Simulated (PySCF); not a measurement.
CAuClO, singlet, at a GFN2-xTB geometry of the parent state (such geometries of metal compounds can be far from the true shape) (the multiplicity is a formal guess) (core potentials on Au); DF-HF/def2-TZVP (PySCF).

Input for PySCF:
```python
from pyscf import gto, scf

mol = gto.Mole()
mol.atom = '''
    Au    0.001880   -0.017100    0.017468
    Cl   -0.206774    1.681418   -1.518866
    O     0.289952   -2.337265    2.088442
    C     0.174507   -1.422516    1.288871
'''
mol.basis = 'def2-tzvp'
mol.ecp = {'Au': 'def2-tzvp'}
mol.charge = 0
mol.spin = 0
mol.verbose = 5
mol.build()

mf = scf.RHF(mol)
mf = mf.density_fit(auxbasis='def2-universal-jkfit')
mf.kernel()
```

Q: What does PySCF print? Leave out banner, timings and long lists.

A: 
```
PySCF version 2.14.0

[INPUT] verbose = 5
[INPUT] max_memory = 4000
[INPUT] num. atoms = 4
[INPUT] num. electrons = 50
[INPUT] charge = 0
[INPUT] spin (= nelec alpha-beta = 2S) = 0
[INPUT] symmetry False subgroup None
[INPUT] Mole.unit = angstrom
[INPUT] Symbol           X                Y                Z      unit          X                Y                Z       unit  Magmom
[...]
[INPUT] ---------------- BASIS SET ----------------
[INPUT] l, kappa, [nprim/nctr], expnt,             c_1 c_2 ...
[INPUT] O
[...]
                                4052.3871392      0.0016838662199
                                922.3272271       0.0087395616265
                                261.24070989      0.035239968808
                                85.354641351      0.11153519115
                                31.035035245      0.25588953961
[...]
                                4.9987076005      0.2462784943
[...]
                                14.627049379      0.041912575824
                                4.4501223456      0.16153841088
                                1.5275799647      0.35706951311
[...]
[INPUT] Cl
[...]
                                10426.15688       0.0041990463961
                                2373.2334061      0.021592141679
                                671.56420071      0.084598850094
                                218.4199979       0.24757249724
                                77.572249714      0.47016930228
                                28.888815277      0.37436370716
[...]
                                39.339582961      0.10786112456
                                7.6740679989      -0.27408821574
[...]
                                1.8385832573      0.68636955368
[...]
                                157.6424169       0.018879300374
                                50.262520978      0.087206341273
                                18.536078105      0.2528561297
                                7.2940532777      0.4350715482
[...]
                                1.011                1
[...]
[INPUT] Au
[...]
                                27                -0.33267893394
                                14.746824331      0.38302817958
[...]
                                14                -0.23609813183
                                6.4227368205      0.31458896948
                                1.6595601681      -0.57279670446
[...]
                                7.2698886937      -0.093690906606
[...]
[-1.04781911e+02 -2.07258368e+01 -1.14904920e+01 -1.05093552e+01
 -7.97599768e+00 -7.97517973e+00 -7.97517973e+00 -4.80475079e+00
 -2.84853445e+00 -2.82941549e+00 -2.82941514e+00 -1.51621490e+00
 -1.02912662e+00 -8.82841438e-01 -7.54095177e-01 -6.72578207e-01
 -6.72576851e-01 -5.61157716e-01 -5.61157093e-01 -5.42861099e-01
 -5.42861099e-01 -5.08230093e-01 -4.31452291e-01 -4.09038279e-01
 -4.09038007e-01  1.59334178e-02  1.59456202e-02  9.41793754e-02
  1.14295225e-01  1.14590621e-01  1.19834334e-01  2.17790196e-01
  2.97550543e-01  3.35924248e-01  3.35928136e-01  3.78067384e-01
  3.78067384e-01  3.98892847e-01  4.60249642e-01  4.74552955e-01
  4.74566397e-01  5.15532825e-01  5.70993373e-01  5.71008684e-01
  6.07748467e-01  6.22709678e-01  6.22814749e-01  6.86663325e-01
  6.86663326e-01  7.31708365e-01  7.50173069e-01  7.50286059e-01
  7.75548075e-01  7.75548424e-01  8.51998314e-01  8.61233117e-01
  8.61250968e-01  9.68564899e-01  1.10600719e+00  1.14557254e+00
  1.14586526e+00  1.33362188e+00  1.48227239e+00  1.60353427e+00
  1.60360170e+00  1.65620250e+00  1.65620253e+00  1.68853072e+00
  1.71129498e+00  1.71129504e+00  1.73332668e+00  1.73333766e+00
  1.77457890e+00  1.77457890e+00  1.81665087e+00  1.81665091e+00
  1.82272228e+00  1.91135468e+00  1.91150746e+00  2.01998973e+00
  2.14963437e+00  2.14963437e+00  2.24677995e+00  2.24678592e+00
  2.27065414e+00  2.36364866e+00  2.36585391e+00  2.37538216e+00
  2.45381883e+00  2.45381883e+00  2.45951579e+00  2.45951579e+00
  2.53154942e+00  2.59542396e+00  2.59542442e+00  2.62651580e+00
  2.62651596e+00  2.78582929e+00  2.82603978e+00  2.82603978e+00
  2.97529690e+00  3.02968540e+00  3.02969928e+00  3.09245282e+00
  3.09377888e+00  3.16620682e+00  3.16620730e+00  3.24367561e+00
  3.24389295e+00  3.30686980e+00  3.44335265e+00  3.56968368e+00
  3.90378568e+00  3.90397172e+00  4.32836545e+00  4.69776702e+00
  5.47486358e+00  5.47486358e+00  5.76951472e+00  5.76951474e+00
  6.46685024e+00  6.46706660e+00  6.68882027e+00  6.68882027e+00
  6.69827849e+00  7.15848907e+00  7.15851476e+00  7.40405050e+00
  1.15299775e+01  1.15299785e+01  1.17204544e+01  2.35180211e+01
  2.47153500e+01  2.47157798e+01  2.55634690e+01  3.13328512e+01
  4.46584206e+01  4.52384127e+01  2.05412983e+02]
E1 = -1383.1753639289577  E2 = 497.348402117732  Ecoul = 550.0977460204475  Exc = -52.74934390271551
Extra cycle  E= -707.123463097234  delta_E= -3.15e-11  |g|= 4.28e-06  |ddm|= 1.8e-05
converged SCF energy = -707.123463097234
```
